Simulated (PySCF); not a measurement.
SSi, charge -2, singlet, geometry from GFN2-xTB of the parent state (a state made from the parent by changing its charge) (in this run its highest filled SCF level lies above zero, so its values depend strongly on the basis, on diffuse functions most of all); PySCF with B3LYP/STO-3G.

The PySCF input:
```python
from pyscf import gto, scf, dft

mol = gto.Mole()
mol.atom = '''
    Si   -0.00000000   -0.00000000   -1.11647694
    S     0.00000000    0.00000000    0.97691732
'''
mol.basis = 'sto-3g'
mol.charge = -2
mol.verbose = 4
mol.build()

mf = dft.RKS(mol)
mf.xc = 'b3lyp'
mf.kernel()
```

What the program printed (banner, timings and long lists left out):

```
PySCF version 2.14.0

[INPUT] verbose = 4
[INPUT] num. atoms = 2
[INPUT] num. electrons = 32
[INPUT] charge = -2
[INPUT] spin (= nelec alpha-beta = 2S) = 0
[INPUT] symmetry False subgroup None
[INPUT] Mole.unit = angstrom
[INPUT] Symbol           X                Y                Z      unit          X                Y                Z       unit  Magmom
[INPUT]  1 Si     0.000000000000   0.000000000000  -1.116476940000 AA    0.000000000000   0.000000000000  -2.109835640992 Bohr   0.0
[INPUT]  2 S      0.000000000000   0.000000000000   0.976917320000 AA    0.000000000000   0.000000000000   1.846106181144 Bohr   0.0

nuclear repulsion = 56.6236840861883
number of shells = 10
number of NR pGTOs = 54
number of NR cGTOs = 18
basis = sto-3g
ecp = {}

******** <class 'pyscf.dft.rks.RKS'> ********
method = RKS
initial guess = minao
damping factor = 0
level_shift factor = 0
DIIS = <class 'pyscf.scf.diis.CDIIS'>
diis_start_cycle = 1
diis_space = 8
diis_damp = 0
SCF conv_tol = 1e-09
SCF conv_tol_grad = None
SCF max_cycles = 50
direct_scf = True
direct_scf_tol = 1e-13
XC library pyscf.dft.libxc version 7.1.2
    S. Lehtola, C. Steigemann, M. J. T. Oliveira, and M. A. L. Marques,  SoftwareX 7, 1–5 (2018)
XC functionals = b3lyp
    P. J. Stephens, F. J. Devlin, C. F. Chabalowski, and M. J. Frisch,  J. Phys. Chem. 98, 11623 (1994)
radial grids:
    Treutler-Ahlrichs [JCP 102, 346 (1995); DOI:10.1063/1.469408] (M4) radial grids

becke partition: Becke, JCP 88, 2547 (1988); DOI:10.1063/1.454033
pruning grids: <function nwchem_prune>
grids dens level: 3
symmetrized grids: False
atomic radii adjust function: <function treutler_atomic_radii_adjust>
small_rho_cutoff = 0
Set gradient conv threshold to 3.16228e-05
Initial guess from minao.
tot grids = 38064
init E= -679.418456321565

WARN: HOMO -0.031630801144674 == LUMO -0.0316308011446733

cycle= 1 E= -679.050014552299  delta_E= 0.368  |g|= 0.224  |ddm|= 2.67
  HOMO = 0.710776897369245  LUMO = 0.736423278175155  gap/eV = 0.69787
cycle= 2 E= -678.938508986633  delta_E= 0.112  |g|= 0.54  |ddm|= 1.59
  HOMO = 0.720132764319988  LUMO = 0.751738056359384  gap/eV = 0.86002
cycle= 3 E= -679.080895777608  delta_E= -0.142  |g|= 0.0109  |ddm|= 1.04
  HOMO = 0.718265331697319  LUMO = 0.751033401879938  gap/eV = 0.89166
cycle= 4 E= -679.080965428506  delta_E= -6.97e-05  |g|= 0.000447  |ddm|= 0.0282
  HOMO = 0.718384940615826  LUMO = 0.751169944700608  gap/eV = 0.89213
cycle= 5 E= -679.080965554486  delta_E= -1.26e-07  |g|= 4.9e-05  |ddm|= 0.00136
  HOMO = 0.718377078709216  LUMO = 0.751161362129019  gap/eV = 0.89211
cycle= 6 E= -679.080965555721  delta_E= -1.23e-09  |g|= 6.15e-06  |ddm|= 9.34e-05
  HOMO = 0.718376605083406  LUMO = 0.751161000485928  gap/eV = 0.89211
cycle= 7 E= -679.08096555574  delta_E= -1.97e-11  |g|= 8.82e-08  |ddm|= 1.35e-05
  HOMO = 0.718376576517605  LUMO = 0.751160974827467  gap/eV = 0.89211
Extra cycle  E= -679.08096555574  delta_E=    0  |g|= 1.26e-07  |ddm|= 7.11e-07
converged SCF energy = -679.08096555574
```
